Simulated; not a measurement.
Basis sets compared for Be(CCH)2 (C₄H₂Be). Charge 0, multiplicity 1. Geometry r2SCAN-D4/def2-SVP. The program on 4 threads of Arm Neoverse V2 on a shared host; times are rough, and most runs start from earlier orbitals.

```csv
atom,x (Å),y (Å),z (Å)
Be1,-0.0048,0.0015,-0.0020
C2,0.0977,-1.1884,-1.1177
C3,0.1769,-2.0821,-1.9541
H4,0.2452,-2.8670,-2.6882
C5,-0.1045,1.1902,1.1151
C6,-0.1749,2.0811,1.9553
H7,-0.2356,2.8647,2.6915
```

Binding counts from free atoms (Be singlet, C triplet, H doublet) in the same basis, without a counterpoise term.

| level | functions | energy (Eh) | HOMO (eV) | LUMO (eV) | binding per atom (eV) | wall time |
| --- | --- | --- | --- | --- | --- | --- |
| HF/STO-3G | 27 | -165.0693 | -8.74 | 4.91 | 3.85 | 0.1 s |
| HF/6-31G | 49 | -167.1326 | -10.53 | 2.13 | 3.34 | 0.15 s |
| PBE-D4/def2-SVP | 75 | -167.9015 | -6.90 | -2.23 | 5.00 | 0.35 s |
| PBE-D4/def2-TZVP | 155 | -168.0880 | -7.01 | -2.29 | 4.96 | 0.7 s |
| r2SCAN-D4/def2-TZVP | 155 | -168.2157 | -7.22 | -2.02 | 4.81 | 1.4 s |
| PBE0-D4/def2-SVP | 75 | -167.9134 | -8.11 | -1.41 | 4.87 | 0.4 s |
| PBE0-D4/def2-TZVP | 155 | -168.0984 | -8.18 | -1.45 | 4.82 | 0.85 s |

Question: Estimate the rows for PBE-D4/def2-TZVPD, r2SCAN-D4/def2-TZVPD, PBE0-D4/def2-TZVPD.

Answer: 
```tsv
level	functions	energy (Eh)	HOMO (eV)	LUMO (eV)	binding per atom (eV)	wall time
PBE-D4/def2-TZVPD	188	-168.0890	-7.02	-2.32	4.97	1.1 s
r2SCAN-D4/def2-TZVPD	188	-168.2164	-7.23	-2.03	4.81	2.1 s
PBE0-D4/def2-TZVPD	188	-168.0993	-8.19	-1.47	4.82	1.4 s
```
